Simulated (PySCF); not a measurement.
PySCF job for Ga(H)(SeH)2 (GaH3Se2), SMILES [SeH][GaH][SeH], ωB97X/def2-TZVPD. Coordinates come from a B3LYP-D3(BJ)/def2-SVP optimisation. The structure was generated by enumeration; whether it is a known compound was not checked. The values are those of a single conformer.

```python
import numpy as np
from pyscf import gto, scf, dft, lo
from pyscf.data import radii
from pyscf.prop.polarizability import rks as pol

mol = gto.M(
    atom='''
    Ga    0.00000000    0.00000000   -0.79824763
    H    -0.00000001    0.00000000   -2.36007583
    Se   -0.00000000   -2.04075270    0.34915948
    H    -0.00000000   -1.40614673    1.68145366
    Se   -0.00000000    2.04075270    0.34915948
    H     0.00000000    1.40614672    1.68145366
    ''',
    basis='def2-TZVPD',
    charge=0,
    spin=0,
    symmetry=True,
    max_memory=1600,
    verbose=4,
)
mf = dft.RKS(mol, xc='wb97x').density_fit(auxbasis='def2-universal-jkfit')
mf.grids.level = 3
mf.conv_tol = 1e-10
mf.max_cycle = 100
mf.kernel()
mf.analyze()

# [left out here: the lines that compute and print the populations, bond orders and multipoles]
```

Program output:

```
PySCF version 2.14.0

[INPUT] verbose = 4
[INPUT] num. atoms = 6
[INPUT] num. electrons = 102
[INPUT] charge = 0
[INPUT] spin (= nelec alpha-beta = 2S) = 0
[INPUT] symmetry True subgroup None
[INPUT] Mole.unit = angstrom
[INPUT] Symbol           X                Y                Z      unit          X                Y                Z       unit  Magmom
[INPUT]  1 Ga     0.000000000000   0.000000000000  -0.798247630000 AA    0.000000000000   0.000000000000  -1.508469400283 Bohr   0.0
[INPUT]  2 H     -0.000000010000   0.000000000000  -2.360075830000 AA   -0.000000018897   0.000000000000  -4.459896951906 Bohr   0.0
[INPUT]  3 Se     0.000000000000  -2.040752700000   0.349159480000 AA    0.000000000000  -3.856463690967   0.659815790996 Bohr   0.0
[INPUT]  4 H      0.000000000000  -1.406146730000   1.681453660000 AA    0.000000000000  -2.657232210653   3.177486908548 Bohr   0.0
[INPUT]  5 Se     0.000000000000   2.040752700000   0.349159480000 AA    0.000000000000   3.856463690967   0.659815790996 Bohr   0.0
[INPUT]  6 H      0.000000000000   1.406146720000   1.681453660000 AA    0.000000000000   2.657232191755   3.177486908548 Bohr   0.0

nuclear repulsion = 693.524628138577
point group symmetry = C2v
symmetry origin: [-1.85267267e-10 -1.85267192e-10 -7.41069073e-09]
symmetry axis x: [-1.00000000e+00  3.17794539e-20  6.01021440e-10]
symmetry axis y: [-8.98926752e-21  1.00000000e+00 -6.78324064e-11]
symmetry axis z: [6.01021440e-10 6.78322953e-11 1.00000000e+00]
num. orbitals of irrep A1 = 74
num. orbitals of irrep A2 = 27
num. orbitals of irrep B1 = 35
num. orbitals of irrep B2 = 59
number of shells = 71
number of NR pGTOs = 363
number of NR cGTOs = 195
basis = def2-TZVPD
ecp = {}


******** <class 'pyscf.df.df_jk.DFSymAdaptedRKS'> ********
method = DFSymAdaptedRKS
initial guess = minao
damping factor = 0
level_shift factor = 0
DIIS = <class 'pyscf.scf.diis.CDIIS'>
diis_start_cycle = 1
diis_space = 8
diis_damp = 0
SCF conv_tol = 1e-10
SCF conv_tol_grad = None
SCF max_cycles = 100
direct_scf = False
XC library pyscf.dft.libxc version 7.1.2
    S. Lehtola, C. Steigemann, M. J. T. Oliveira, and M. A. L. Marques,  SoftwareX 7, 1–5 (2018)
XC functionals = wb97x
    J.-D. Chai and M. Head-Gordon,  J. Chem. Phys. 128, 084106 (2008)
radial grids:
    Treutler-Ahlrichs [JCP 102, 346 (1995); DOI:10.1063/1.469408] (M4) radial grids

becke partition: Becke, JCP 88, 2547 (1988); DOI:10.1063/1.454033
pruning grids: <function nwchem_prune>
grids dens level: 3
symmetrized grids: True
atomic radii adjust function: <function treutler_atomic_radii_adjust>
small_rho_cutoff = 0
Freeze 0 electrons in irreps []
    102 free electrons in irreps A1 A2 B1 B2
Set gradient conv threshold to 1e-05
Initial guess from minao.
tot grids = 91176
******** <class 'pyscf.df.df.DF'> ********
auxbasis = def2-universal-jkfit
Create RSH-DF object <pyscf.df.df.DF object> for omega=0.3
******** <class 'pyscf.df.df.DF'> ********
auxbasis = auxmol.basis = def2-universal-jkfit
init E= -6727.6974372851
HOMO (A2) = -0.303917366087056  LUMO (A1) = -0.0243311868400378  gap/eV = 7.60793
cycle= 1 E= -6729.87339334101  delta_E= -2.18  |g|= 0.81  |ddm|= 2.14
HOMO (A2) = -0.343424748659679  LUMO (B1) = -0.0253578723245975  gap/eV = 8.65504
cycle= 2 E= -6729.88817163105  delta_E= -0.0148  |g|= 0.876  |ddm|= 0.927
HOMO (A2) = -0.344000522042057  LUMO (B1) = 0.0084974586670481  gap/eV = 9.59196
cycle= 3 E= -6729.95344974579  delta_E= -0.0653  |g|= 0.083  |ddm|= 0.468
HOMO (A2) = -0.345127756861267  LUMO (B1) = 0.0130301869739178  gap/eV = 9.74597
cycle= 4 E= -6729.95433446729  delta_E= -0.000885  |g|= 0.0147  |ddm|= 0.0669
HOMO (A2) = -0.345825766004833  LUMO (B1) = 0.0141426740137813  gap/eV = 9.79524
cycle= 5 E= -6729.95447680868  delta_E= -0.000142  |g|= 0.00392  |ddm|= 0.0338
HOMO (A2) = -0.345030759081911  LUMO (B1) = 0.0143459383696363  gap/eV = 9.77914
cycle= 6 E= -6729.95448611942  delta_E= -9.31e-06  |g|= 0.00157  |ddm|= 0.00943
HOMO (A2) = -0.345256307793882  LUMO (B1) = 0.0143105614902761  gap/eV = 9.78431
cycle= 7 E= -6729.95448682094  delta_E= -7.02e-07  |g|= 0.000468  |ddm|= 0.00222
HOMO (A2) = -0.345272200457241  LUMO (B1) = 0.0142745475459956  gap/eV = 9.78377
cycle= 8 E= -6729.95448690082  delta_E= -7.99e-08  |g|= 0.000114  |ddm|= 0.000683
HOMO (A2) = -0.345265040402748  LUMO (B1) = 0.01428996299602  gap/eV = 9.78399
cycle= 9 E= -6729.95448690873  delta_E= -7.92e-09  |g|= 2.2e-05  |ddm|= 0.000288
HOMO (A2) = -0.345267736166943  LUMO (B1) = 0.0142865475720351  gap/eV = 9.78397
cycle= 10 E= -6729.95448690898  delta_E= -2.49e-10  |g|= 6.14e-06  |ddm|= 6.46e-05
HOMO (A2) = -0.34526817103042  LUMO (B1) = 0.0142875138451983  gap/eV = 9.78401
cycle= 11 E= -6729.95448690901  delta_E= -2.55e-11  |g|= 2.88e-06  |ddm|= 1.22e-05
HOMO (A2) = -0.345268106457928  LUMO (B1) = 0.0142871861853511  gap/eV = 9.78400
Extra cycle  E= -6729.95448690902  delta_E= -7.28e-12  |g|= 2.1e-06  |ddm|= 4.71e-06
converged SCF energy = -6729.95448690902
**** SCF Summaries ****
[...]
pop of  0 Ga 6s           0.00063
pop of  0 Ga 7s           0.00065
pop of  0 Ga 2px          1.99996
pop of  0 Ga 2py          1.99996
pop of  0 Ga 2pz          1.99996
pop of  0 Ga 3px          1.99983
pop of  0 Ga 3py          1.99983
pop of  0 Ga 3pz          1.99986
pop of  0 Ga 4px          0.28449
pop of  0 Ga 4py          0.57909
pop of  0 Ga 4pz          0.74257
pop of  0 Ga 5px          0.00120
pop of  0 Ga 5py          0.01267
pop of  0 Ga 5pz          0.00937
pop of  0 Ga 6px          0.00011
pop of  0 Ga 6py          0.00044
pop of  0 Ga 6pz          0.00024
pop of  0 Ga 3dxy         1.99918
pop of  0 Ga 3dyz         1.99815
pop of  0 Ga 3dz^2        1.99745
pop of  0 Ga 3dxz         1.99918
pop of  0 Ga 3dx2-y2      1.99822
pop of  0 Ga 4dxy         0.00360
pop of  0 Ga 4dyz         0.00267
pop of  0 Ga 4dz^2        0.00226
pop of  0 Ga 4dxz         0.00149
pop of  0 Ga 4dx2-y2      0.00194
pop of  0 Ga 5dxy         0.00252
pop of  0 Ga 5dyz         0.00225
pop of  0 Ga 5dz^2        0.00047
pop of  0 Ga 5dxz         0.00164
pop of  0 Ga 5dx2-y2      0.00121
pop of  0 Ga 6dxy         0.00005
pop of  0 Ga 6dyz         0.00047
pop of  0 Ga 6dz^2        0.00090
pop of  0 Ga 6dxz         0.00005
pop of  0 Ga 6dx2-y2      0.00065
pop of  0 Ga 7dxy         0.00025
pop of  0 Ga 7dyz         0.00056
pop of  0 Ga 7dz^2        0.00067
pop of  0 Ga 7dxz         0.00005
pop of  0 Ga 7dx2-y2      0.00044
pop of  0 Ga 4f-3         0.00051
pop of  0 Ga 4f-2         0.00040
pop of  0 Ga 4f-1         0.00025
pop of  0 Ga 4f+0         0.00091
pop of  0 Ga 4f+1         0.00005
pop of  0 Ga 4f+2         0.00144
pop of  0 Ga 4f+3         0.00075
pop of  1 H 1s            1.05013
pop of  1 H 2s            0.00162
pop of  1 H 3s            0.00016
pop of  1 H 2px           0.00018
pop of  1 H 2py           0.00057
pop of  1 H 2pz           0.00239
pop of  1 H 3px           0.00025
pop of  1 H 3py           0.00136
pop of  1 H 3pz           0.00011
pop of  2 Se 1s           1.99997
pop of  2 Se 2s           1.99962
pop of  2 Se 3s           1.99873
pop of  2 Se 4s           1.71886
pop of  2 Se 5s           0.00200
pop of  2 Se 6s           0.00144
pop of  2 Se 7s           0.00058
pop of  2 Se 2px          1.99998
pop of  2 Se 2py          1.99998
pop of  2 Se 2pz          1.99998
pop of  2 Se 3px          1.99983
pop of  2 Se 3py          1.99980
pop of  2 Se 3pz          1.99977
pop of  2 Se 4px          1.84428
pop of  2 Se 4py          1.47941
pop of  2 Se 4pz          1.09975
pop of  2 Se 5px          0.00058
pop of  2 Se 5py          0.00223
pop of  2 Se 5pz          0.00964
pop of  2 Se 6px          0.00052
pop of  2 Se 6py          0.00029
pop of  2 Se 6pz          0.00048
pop of  2 Se 7px          0.00050
pop of  2 Se 7py          0.00041
pop of  2 Se 7pz          0.00022
pop of  2 Se 3dxy         1.99988
pop of  2 Se 3dyz         1.99981
pop of  2 Se 3dz^2        1.99981
pop of  2 Se 3dxz         1.99987
pop of  2 Se 3dx2-y2      1.99987
pop of  2 Se 4dxy         0.00429
pop of  2 Se 4dyz         0.00771
pop of  2 Se 4dz^2        0.00279
pop of  2 Se 4dxz         0.00014
pop of  2 Se 4dx2-y2      0.00667
pop of  2 Se 5dxy         0.00023
pop of  2 Se 5dyz         0.00023
pop of  2 Se 5dz^2        0.00085
pop of  2 Se 5dxz         0.00008
pop of  2 Se 5dx2-y2      0.00065
pop of  2 Se 6dxy         0.00004
pop of  2 Se 6dyz         0.00016
pop of  2 Se 6dz^2        0.00025
pop of  2 Se 6dxz         0.00008
pop of  2 Se 6dx2-y2      0.00010
pop of  2 Se 7dxy         0.00007
pop of  2 Se 7dyz         0.00010
pop of  2 Se 7dz^2        0.00008
pop of  2 Se 7dxz         0.00003
pop of  2 Se 7dx2-y2      0.00006
pop of  2 Se 4f-3         0.00034
pop of  2 Se 4f-2         0.00003
pop of  2 Se 4f-1         0.00039
pop of  2 Se 4f+0         0.00029
pop of  2 Se 4f+1         0.00022
pop of  2 Se 4f+2         0.00020
pop of  2 Se 4f+3         0.00030
pop of  3 H 1s            0.92575
pop of  3 H 2s            0.00495
pop of  3 H 3s            0.00068
pop of  3 H 2px           0.00137
pop of  3 H 2py           0.00053
pop of  3 H 2pz           0.00338
pop of  3 H 3px           0.00004
pop of  3 H 3py           0.00138
pop of  3 H 3pz           0.00025
pop of  4 Se 1s           1.99997
pop of  4 Se 2s           1.99962
pop of  4 Se 3s           1.99873
pop of  4 Se 4s           1.71886
pop of  4 Se 5s           0.00200
pop of  4 Se 6s           0.00144
pop of  4 Se 7s           0.00058
pop of  4 Se 2px          1.99998
pop of  4 Se 2py          1.99998
pop of  4 Se 2pz          1.99998
pop of  4 Se 3px          1.99983
pop of  4 Se 3py          1.99980
pop of  4 Se 3pz          1.99977
pop of  4 Se 4px          1.84428
pop of  4 Se 4py          1.47941
pop of  4 Se 4pz          1.09975
pop of  4 Se 5px          0.00058
pop of  4 Se 5py          0.00223
pop of  4 Se 5pz          0.00964
pop of  4 Se 6px          0.00052
pop of  4 Se 6py          0.00029
pop of  4 Se 6pz          0.00048
pop of  4 Se 7px          0.00050
pop of  4 Se 7py          0.00041
pop of  4 Se 7pz          0.00022
pop of  4 Se 3dxy         1.99988
pop of  4 Se 3dyz         1.99981
pop of  4 Se 3dz^2        1.99981
pop of  4 Se 3dxz         1.99987
pop of  4 Se 3dx2-y2      1.99987
pop of  4 Se 4dxy         0.00429
pop of  4 Se 4dyz         0.00771
pop of  4 Se 4dz^2        0.00279
pop of  4 Se 4dxz         0.00014
pop of  4 Se 4dx2-y2      0.00667
pop of  4 Se 5dxy         0.00023
pop of  4 Se 5dyz         0.00023
pop of  4 Se 5dz^2        0.00085
pop of  4 Se 5dxz         0.00008
pop of  4 Se 5dx2-y2      0.00065
pop of  4 Se 6dxy         0.00004
pop of  4 Se 6dyz         0.00016
pop of  4 Se 6dz^2        0.00025
pop of  4 Se 6dxz         0.00008
pop of  4 Se 6dx2-y2      0.00010
pop of  4 Se 7dxy         0.00007
pop of  4 Se 7dyz         0.00010
pop of  4 Se 7dz^2        0.00008
pop of  4 Se 7dxz         0.00003
pop of  4 Se 7dx2-y2      0.00006
pop of  4 Se 4f-3         0.00034
pop of  4 Se 4f-2         0.00003
pop of  4 Se 4f-1         0.00039
pop of  4 Se 4f+0         0.00029
pop of  4 Se 4f+1         0.00022
pop of  4 Se 4f+2         0.00020
pop of  4 Se 4f+3         0.00030
pop of  5 H 1s            0.92575
pop of  5 H 2s            0.00495
pop of  5 H 3s            0.00068
pop of  5 H 2px           0.00137
pop of  5 H 2py           0.00053
pop of  5 H 2pz           0.00338
pop of  5 H 3px           0.00004
pop of  5 H 3py           0.00138
pop of  5 H 3pz           0.00025
 [note: PySCF takes these on meta-Lowdin orbitals]
 ** Mulliken atomic charges  **
charge of    0Ga =      0.30237
charge of    1H =     -0.05678
charge of    2Se =     -0.18446
charge of    3H =      0.06167
charge of    4Se =     -0.18446
charge of    5H =      0.06167
Dipole moment(X, Y, Z, Debye):  0.00000,  0.00000,  0.23380
Mulliken charges [ 0.5062 -0.1602 -0.2876  0.1146 -0.2876  0.1146] spin [0. 0. 0. 0. 0. 0.]
lowdin charges [-0.0434 -0.1272  0.3216 -0.2363  0.3216 -0.2363] spin [0. 0. 0. 0. 0. 0.]
meta_lowdin charges [ 0.3024 -0.0568 -0.1845  0.0617 -0.1845  0.0617] spin [0. 0. 0. 0. 0. 0.]
IAO charges [ 0.4108 -0.1202 -0.1959  0.0506 -0.1959  0.0506] spin [0. 0. 0. 0. 0. 0.]
bond order Ga1-H2: Mayer 0.908, Wiberg (Lowdin) 0.891
bond order Ga1-Se3: Mayer 1.121, Wiberg (Lowdin) 1.650
bond order H2-Se3: Mayer 0.027, Wiberg (Lowdin) 0.178
bond order Ga1-H4: Mayer 0.005, Wiberg (Lowdin) 0.224
bond order Se3-H4: Mayer 0.979, Wiberg (Lowdin) 1.436
bond order Ga1-Se5: Mayer 1.121, Wiberg (Lowdin) 1.650
bond order H2-Se5: Mayer 0.027, Wiberg (Lowdin) 0.178
bond order Se3-Se5: Mayer 0.008, Wiberg (Lowdin) 0.280
bond order Ga1-H6: Mayer 0.005, Wiberg (Lowdin) 0.224
bond order Se5-H6: Mayer 0.979, Wiberg (Lowdin) 1.436
dipole / D [0.     0.     0.2338] traceless quadrupole (Buckingham) / D A [[-0.9966  0.     -0.    ]
 [ 0.     -5.9891  0.    ]
 [-0.      0.      6.9857]]
ESP charges [ 0.292  -0.0375 -0.2423  0.1151 -0.2423  0.1151]
Isotropic polarizability 90.644184088
Polarizability anisotropy 40.4528555877
```

The calculation finished and met its thresholds.

Cost: roughly 2.0 core-minutes.
